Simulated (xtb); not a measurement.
xtb input:

```bash
xtb mol.xyz --gfn 1 --sp --chrg 0 --uhf 1
```
mol.xyz:
```
20

C      3.20865510    -0.55342088     0.68619730
C      1.89569060    -0.75369089    -0.06448780
C      1.22053342     0.57859205    -0.44393447
C     -0.04915433     0.41978782    -1.20301818
C     -1.37546141     0.74290061    -0.61263595
C     -1.86833409    -0.32056150     0.38607259
O     -3.09392053     0.03823172     1.01217266
H      3.92349248     0.01159401     0.08312421
H      3.04986277     0.00037292     1.61463208
H      3.67014417    -1.50857402     0.94311728
H      2.07263876    -1.33268358    -0.97554430
H      1.20553844    -1.34469255     0.54383525
H      1.94259043     1.15874218    -1.03531135
H      1.03840958     1.15722657     0.46779764
H     -0.00857776    -0.07792546    -2.16561629
H     -1.33565259     1.69601426    -0.07293668
H     -2.12874818     0.84820729    -1.40070130
H     -1.14750257    -0.43069773     1.19672594
H     -1.95141062    -1.29080592    -0.11815149
H     -3.77099663     0.12572501     0.33248659
```

Problem. Predict the final energy.

Solution. -24.33284 Eh (GFN1-xTB).
